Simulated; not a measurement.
Values are calculated unless marked as measured or tabulated.
Np, 93 electrons, occupied as [Rn] 5f4 6d1 7s2.

Level of theory: scalar-relativistic Kohn-Sham, Wu-Cohen GGA, spin-polarised, spherical densities, finite nucleus; open shells are filled with parallel spins first (spin-orbit coupling, left out, can overturn this in heavy ions); Fermi nuclear charge, rms radius 5.7436 fm (a radial shooting solver on a logarithmic mesh with Libxc functionals).

Energy parts (eV):
part                       energy
total                  -782237.76
kinetic                 922790.47
electron-nucleus      -1982684.16
Hartree                 290699.46
exchange-correlation    -13043.53

Orbitals (lengths in bohr, moments of r in powers of bohr; r(max) is where P^2 peaks; r(90%) holds 90 % of the orbital's charge):
| orbital | occ. | eigenvalue (eV) | r(90%) | r(max) | <r^2> | <1/r> |
|---|---|---|---|---|---|---|
| 1s up | 1 | -119015.3 | 0.0249 | 0.007974 | 0.0002541 | 124.9 |
| 1s down | 1 | -119015.3 | 0.0249 | 0.007974 | 0.0002541 | 124.9 |
| 2s up | 1 | -22348.52 | 0.0882 | 0.04752 | 0.003790 | 29.47 |
| 2s down | 1 | -22348.50 | 0.0882 | 0.04752 | 0.003790 | 29.47 |
| 2p up | 3 | -18513.31 | 0.0862 | 0.04071 | 0.003405 | 24.49 |
| 2p down | 3 | -18513.29 | 0.0862 | 0.04071 | 0.003405 | 24.49 |
| 3s up | 1 | -5664.011 | 0.214 | 0.1346 | 0.02427 | 10.86 |
| 3s down | 1 | -5663.636 | 0.214 | 0.1346 | 0.02427 | 10.86 |
| 3p up | 3 | -4601.567 | 0.224 | 0.1376 | 0.02611 | 9.458 |
| 3p down | 3 | -4601.177 | 0.224 | 0.1376 | 0.02611 | 9.458 |
| 3d up | 5 | -3691.045 | 0.211 | 0.1125 | 0.02176 | 8.764 |
| 3d down | 5 | -3690.735 | 0.211 | 0.1125 | 0.02176 | 8.765 |
| 4s up | 1 | -1453.280 | 0.450 | 0.2994 | 0.1118 | 4.742 |
| 4s down | 1 | -1453.018 | 0.450 | 0.2995 | 0.1118 | 4.742 |
| 4p up | 3 | -1106.115 | 0.490 | 0.3205 | 0.1308 | 4.163 |
| 4p down | 3 | -1105.891 | 0.490 | 0.3205 | 0.1308 | 4.162 |
| 4d up | 5 | -760.7893 | 0.520 | 0.3234 | 0.1425 | 3.760 |
| 4d down | 5 | -760.5437 | 0.520 | 0.3235 | 0.1425 | 3.760 |
| 4f up | 7 | -396.7420 | 0.538 | 0.2803 | 0.1411 | 3.418 |
| 4f down | 7 | -396.3657 | 0.537 | 0.2804 | 0.1410 | 3.418 |
| 5s up | 1 | -325.7218 | 0.922 | 0.6209 | 0.4771 | 2.145 |
| 5s down | 1 | -324.4254 | 0.920 | 0.6203 | 0.4755 | 2.150 |
| 5p up | 3 | -217.8411 | 1.05 | 0.6904 | 0.6079 | 1.848 |
| 5p down | 3 | -216.1391 | 1.04 | 0.6893 | 0.6053 | 1.853 |
| 5d up | 5 | -105.3216 | 1.25 | 0.7796 | 0.8447 | 1.535 |
| 5d down | 5 | -103.2091 | 1.25 | 0.7777 | 0.8407 | 1.540 |
| 5f up | 4 | -5.0817 | 2.27 | 1.020 | 2.447 | 0.9627 |
| 5f down | 0 | -2.8273 | 2.38 | 1.018 | 2.674 | 0.9478 |
| 6s up | 1 | -50.7051 | 2.04 | 1.316 | 2.299 | 0.9196 |
| 6s down | 1 | -48.3887 | 2.05 | 1.318 | 2.319 | 0.9153 |
| 6p up | 3 | -24.7128 | 2.56 | 1.574 | 3.551 | 0.7283 |
| 6p down | 3 | -22.7451 | 2.60 | 1.581 | 3.626 | 0.7205 |
| 6d up | 1 | -2.6850 | 4.94 | 2.335 | 11.71 | 0.4150 |
| 6d down | 0 | -1.6325 | 5.60 | 2.425 | 14.68 | 0.3811 |
| 7s up | 1 | -4.5955 | 5.70 | 3.372 | 17.24 | 0.3200 |
| 7s down | 1 | -3.8826 | 6.01 | 3.495 | 18.97 | 0.3049 |
| 7p up | 0 | -1.2068 | 8.86 | 4.735 | 39.54 | 0.2130 |
| 7p down | 0 | -0.9040 | 9.70 | 4.997 | 46.89 | 0.1961 |

The highest occupied level is 6d up at -2.685 eV. The configuration is held as typed, so some empty levels lie below it. The spin density at the nucleus is 0.01 e/bohr^3 (1s 0.06, 2s -1.43, 3s -8.44, 4s 8.13, 5s -38.68, 6s 19.07, 7s 21.31). The density falls to 0.001 e/bohr^3 at r = 5.30 bohr. The electron density at the nucleus is 7.461e+06 e/bohr^3 (large components only). Spin moment in Bohr magnetons: 5. Summed over all electrons, <r^2> = 101.7 bohr^2, which gives a Langevin (diamagnetic) susceptibility term of -80.6 x 10^-6 cm^3/mol. For comparison, the ionisation energy in NIST's Atomic Spectra Database is 6.266 eV (measured). In exact Kohn-Sham theory the highest level is minus the ionisation energy, but local and semilocal functionals leave it too shallow, through self-interaction and a potential that decays too fast; potentials with the right tail come closer.

The run behind this took 0.51 s of wall time on one thread (processor not recorded).
